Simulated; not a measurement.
Question: Species: Cm26+. Configuration: [Xe] 4f14 5d2. Method: scalar-relativistic Kohn-Sham, exchange-only LDA, spin-polarised, spherical densities, point nucleus; open shells are filled with parallel spins first (spin-orbit coupling, left out, can overturn this in heavy ions); computed with a radial shooting solver on a logarithmic mesh with Libxc functionals. Some entries of the table are withheld. Estimate them.

| orbital | occ. | eigenvalue (eV) | <1/r> (bohr^-1) | r(max) (bohr) |
|---|---|---|---|---|
| 1s up | 1 | -129568.0 | 133.3 | 0.007493 |
| 1s down | 1 | -129568.0 | 133.3 | 0.007493 |
| 2s up | 1 | -25180.00 | 31.40 | 0.04514 |
| 2s down | 1 | -25179.36 | 31.41 | 0.04514 |
| 2p up | 3 | -20696.90 | 25.51 | 0.03910 |
| 2p down | 3 | -20696.33 | 25.51 | 0.03910 |
| 3s up | 1 | -6939.733 | 11.53 | 0.1281 |
| 3s down | 1 | -6939.368 | 11.53 | 0.1281 |
| 3p up | 3 | -5708.576 | 9.885 | 0.1321 |
| 3p down | 3 | -5708.193 | 9.885 | 0.1321 |
| 3d up | 5 | -4717.423 | 9.127 | 0.1081 |
| 3d down | 5 | -4716.902 | 9.127 | 0.1081 |
| 4s up | 1 | -2289.150 | 5.066 | 0.2840 |
| 4s down | 1 | -2288.495 | 5.066 | 0.2840 |
| 4p up | 3 | -1885.492 | 4.405 | 0.3056 |
| 4p down | 3 | -1884.816 | 4.406 | 0.3056 |
| 4d up | 5 | -1507.074 | 3.990 | 0.3076 |
| 4d down | 5 | -1506.281 | 3.991 | 0.3076 |
| 4f up | 7 | -1116.406 | 3.668 | 0.2633 |
| 4f down | 7 | -1115.589 | 3.670 | 0.2633 |
| 5s up | 1 | -983.1278 | 2.437 | 0.5716 |
| 5s down | 1 | -979.9464 | 2.442 | 0.5708 |
| 5p up | 3 | -842.9417 | (1) | (2) |
| 5p down | 3 | -839.3200 | (3) | (4) |
| 5d up | 2 | -699.6542 | 1.921 | 0.6806 |
| 5d down | 0 | -695.8281 | 1.923 | 0.6796 |

Answer: 
(1) 5p up <1/r> (bohr^-1): 2.151
(2) 5p up r(max) (bohr): 0.6282
(3) 5p down <1/r> (bohr^-1): 2.155
(4) 5p down r(max) (bohr): 0.6274

The calculation behind this took 0.38 s of wall time on one thread (processor not recorded).
